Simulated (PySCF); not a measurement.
A PySCF script (with the pyscf-properties extension) for the NMR shieldings of SMILES c1cc([P@@H](CC=C)=O)sc1, C$_{7}$H$_{9}$OPS, on a GFN2-xTB geometry:

```python
import basis_set_exchange as bse
import numpy as np
from pyscf import gto, dft
from pyscf.prop import nmr

atoms = """
C     3.656640   -0.124112   -1.007936
C     2.862297    0.081177    0.026677
C     1.479291    0.629660   -0.082996
P     0.357758   -0.804663    0.171570
O     0.505355   -1.485255    1.456138
C    -1.307702   -0.224276   -0.155026
C    -2.379025   -0.385472    0.675732
C    -3.560777    0.180558    0.156809
C    -3.369784    0.761604   -1.056784
S    -1.745560    0.632634   -1.595018
H     4.637627   -0.551752   -0.895147
H     3.362202    0.140019   -2.011252
H     3.169981   -0.195415    1.025816
H     1.271501    1.349272    0.714827
H     1.296035    1.086640   -1.055750
H     0.652074   -1.604252   -0.935358
H    -2.300390   -0.895969    1.618903
H    -4.509467    0.156139    0.662254
H    -4.087860    1.262713   -1.675426
"""
names = dict.fromkeys(["C", "P", "O", "S", "H"], "pcSseg-1")
basis = {el: gto.basis.parse(bse.get_basis(n, elements=[el], fmt="nwchem")) for el, n in names.items()}
mol = gto.M(atom=atoms, basis=basis, charge=0, verbose=0)
mf = dft.RKS(mol, xc="PBE0")
mf.grids.level = 2
mf.grids.alignment = dft.numint.BLKSIZE   # the property module wants whole blocks of grid points
mf.conv_tol = 1e-9
mf.kernel()

calc = nmr.RKS(mf)   # GIAO
C = mf.mo_coeff
Co = C[:, mf.mo_occ > 0]
resp = mf.gen_response(singlet=True, hermi=2)
def vind(x):   # induced exchange potential for any number of trial vectors
    d = np.einsum("pi,xij,qj->xpq", C, 2 * x.reshape(-1, C.shape[1], Co.shape[1]), Co, optimize=True)
    return np.einsum("xpq,pi,qj->xij", resp(d - d.transpose(0, 2, 1)), C, Co, optimize=True).ravel()
mo1, _ = nmr.rhf.solve_mo1(calc, with_cphf=vind)
sigma = calc.kernel(mo1)
for i, s in enumerate(sigma):   # ppm
    w = np.linalg.eigvalsh((s + s.T) / 2)
    print("%2d %-2s iso %8.1f  s11 %8.1f  s22 %8.1f  s33 %8.1f" % (i, mol.atom_pure_symbol(i), w.mean(), *w))
```

Q: Give the expected output.

A: 
```
 0 C  iso     61.7  s11    -50.3  s22     78.1  s33    157.2
 1 C  iso     46.4  s11    -76.3  s22     50.9  s33    164.5
 2 C  iso    139.4  s11    118.1  s22    142.9  s33    157.2
 3 P  iso    330.1  s11    239.0  s22    267.2  s33    484.2
 4 O  iso    266.5  s11    157.1  s22    312.7  s33    329.6
 5 C  iso     43.1  s11    -26.0  s22     30.5  s33    124.8
 6 C  iso     44.9  s11    -42.5  s22     21.0  s33    156.3
 7 C  iso     54.6  s11    -26.8  s22     38.4  s33    152.2
 8 C  iso     45.5  s11    -48.6  s22     43.4  s33    141.6
 9 S  iso    278.2  s11    131.1  s22    287.0  s33    416.5
10 H  iso     26.1  s11     23.3  s22     25.0  s33     29.9
11 H  iso     26.2  s11     22.8  s22     25.2  s33     30.6
12 H  iso     25.1  s11     22.4  s22     24.2  s33     28.5
13 H  iso     28.7  s11     25.8  s22     29.2  s33     31.1
14 H  iso     29.5  s11     24.6  s22     31.3  s33     32.5
15 H  iso     24.0  s11     20.9  s22     22.9  s33     28.3
16 H  iso     23.7  s11     20.0  s22     23.3  s33     27.9
17 H  iso     24.4  s11     21.1  s22     24.7  s33     27.3
18 H  iso     24.1  s11     21.1  s22     24.0  s33     27.2
```

These numbers come from an equivalent density-fitted implementation of the same equations, which agrees with the script to about 0.01 ppm for H and up to a few tenths of a ppm for heavy atoms, so last digits may differ.

Q: Turn these shieldings into chemical shifts. Scale: 13C (186.93 ppm), 1H (31.72 ppm) against TMS; H3PO4 for 31P (318.38 ppm); 17O (336.08 ppm) vs H2O; 33S (503.73 ppm) vs CS2 (reference shieldings calculated alike).

A: Averaging equivalent atoms: C 5: 143.8; C 6: 142.0; C 8: 141.4; C 1: 140.5; C 7: 132.3; C 0: 125.3; C 2: 47.5; P 3: -11.8; O 4: 69.6; S 9: 226; H 16: 7.97; H 15: 7.69; H 18: 7.59; H 17: 7.34; H 12: 6.65; H 10: 5.65; H 11: 5.55; H 13: 2.99; H 14: 2.25 ppm. Experimental scales use liquid or dissolved standards, which lie at an offset from isolated H2O (liquid H2O: subtract about 36 ppm) and H3PO4.

Size and cost of the density-fitted run: 229 basis functions, roughly 2.3 core-minutes.
